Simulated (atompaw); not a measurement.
Building the PAW (atompaw) potential for Md (PBE, scalar-relativistic).

The input file (atompaw 4.2.0.5):

```
Md 101
GGA-PBE scalarrelativistic loggrid 2001 logderivrange -7 5 301
7 7 6 5 0 0
7 1 0
6 2 1
5 3 12
0 0 0
c
c
c
c
c
v
v
c
c
c
c
v
v
c
c
c
v
c
v
3
3.00 2.90 1.95 2.50
n
n
y
0.95
n
y
0.35
n
custom rrkj gramschmidtortho sinc
4 0.5 troulliermartins
1.45
1.75
2.10
3.00
3.00
3.00
1.35
1.35
PWSCFOUT
UPFDX 0.0125d0 UPFXMIN -7.d0 UPFZMESH 101.d0
END
```

Command:

```bash
atompaw < Md.input > Md.log
```

Output (summary file):

```
Completed calculations for Md (AE)

 Exchange-correlation type: GGA, Perdew-Burke-Ernzerhof

 Radial integration grid is logarithmic
 r0 =   6.9117477E-05 h =   6.9808652E-03   n =      2001 rmax =   8.0000000E+01

 Scalar relativistic calculation

 AEatom converged in  33 iterations
   nz     = 101.00
   delta  =       3.810090170821E-15

 All Electron Orbital energies:
  n  l      occupancy      energy
  1  0      2.0000000E+00 -1.0782147E+04
  2  0      2.0000000E+00 -2.0922403E+03
  3  0      2.0000000E+00 -5.4362203E+02
  4  0      2.0000000E+00 -1.4592390E+02
  5  0      2.0000000E+00 -3.3925601E+01
  6  0      2.0000000E+00 -4.8872109E+00
  7  0      2.0000000E+00 -3.6572041E-01
  2  1      6.0000000E+00 -1.6684540E+03
  3  1      6.0000000E+00 -4.2861726E+02
  4  1      6.0000000E+00 -1.0857734E+02
  5  1      6.0000000E+00 -2.1928203E+01
  6  1      6.0000000E+00 -2.1115546E+00
  7  1      0.0000000E+00 -8.1110916E-02
  3  2      1.0000000E+01 -3.4411068E+02
  4  2      1.0000000E+01 -7.6371617E+01
  5  2      1.0000000E+01 -1.0838770E+01
  6  2      1.0000000E+00 -1.1027030E-01
  4  3      1.4000000E+01 -4.4013117E+01
  5  3      1.2000000E+01 -7.6491135E-01

 Total energy
   Total                    :   -71307.49388382075995

 ---
 Completed calculations for Md (SC)

 Exchange-correlation type: GGA, Perdew-Burke-Ernzerhof

 Radial integration grid is logarithmic
 r0 =   6.9117477E-05 h =   6.9808652E-03   n =      2001 rmax =   8.0000000E+01

 Scalar relativistic calculation

 SCatom converged in   4 iterations
   nz     = 101.00
   delta  =       3.163875478637E-15

 Valence Electron Orbital energies:
  n  l      occupancy      energy
   6  0      2.0000000E+00 -4.8872109E+00
   7  0      2.0000000E+00 -3.6572041E-01
   6  1      6.0000000E+00 -2.1115546E+00
   7  1      0.0000000E+00 -8.1110916E-02
   6  2      1.0000000E+00 -1.1027030E-01
   5  3      1.2000000E+01 -7.6491135E-01

 Total energy
   Total                    :   -71307.49388382027973
   Valence                  :    -1436.83410013873299

 PAW parameters:
       lmax =            3
         rc =    3.0071652686325350
        irc =         1531
   rc_shape =    2.9040105251197557
    rc_vloc =    1.9506677939669956
    rc_core =    2.5080129693182291
   Vloc: Norm-conserving Troullier-Martins with l= 4;e=   5.0000E-01
   Projector type: RRKJ pseudization + Gram-Schmidt ortho.
   Sinc^2 compensation charge shape zeroed at   2.9040E+00

 Number of basis functions     8
 No.   n  nodes  l      Energy         Cp coeff         Occ
  1    6    5    0   -0.4887211E+01  0.1000000E+01  0.2000000E+01
  2    7    6    0   -0.3657204E+00  0.2103866E-01  0.2000000E+01
  3    6    4    1   -0.2111555E+01  0.1000000E+01  0.6000000E+01
  4    7    5    1   -0.8111092E-01  0.1113503E+01  0.0000000E+00
  5    6    3    2   -0.1102703E+00  0.1000000E+01  0.1000000E+01
  6  999    4    2    0.9500000E+00 -0.2408577E+00  0.0000000E+00
  7    5    1    3   -0.7649113E+00  0.1000000E+01  0.1200000E+02
  8  999    2    3    0.3500000E+00 -0.3917319E-02  0.0000000E+00

 Eigenvalues of overlap operator (in the basis of projectors):
    1        3.01066510E-02
    2        4.66645539E-02
    3        4.58661284E-01
    4        1.84169243E+00
    5        3.18928525E+00
    6        2.64974062E+01
    7        8.70803088E+01
    8        1.38363246E+03

 Orbital leakage outside PAW augmentation regions
   orb  is_core?  %out_of_sphere
   1 0    T           0.00
   2 0    T           0.00
   3 0    T           0.00
   4 0    T           0.00
   5 0    T           0.00
   6 0    F           0.07
   7 0    F          63.70
   2 1    T           0.00
   3 1    T          -0.00
   4 1    T           0.00
   5 1    T           0.00
   6 1    F           1.51
   7 1    F          93.77
   3 2    T           0.00
   4 2    T          -0.00
   5 2    T           0.00
   6 2    F          46.90
   4 3    T           0.00
   5 3    F           0.52

 Summary of PAW energies
   Total valence energy     :  -1436.83284243641947
   Smooth energy            :    -70.51377264807584
   One center               :  -1366.31906978834354
   Smooth kinetic           :    145.84882343488263
   Vloc energy              :   -190.06791762881750
   Smooth exch-corr         :    -30.08982085785369
   One-center xc            :  -1092.20576613180310
```

The run took about 13 s on one core of a shared server CPU.
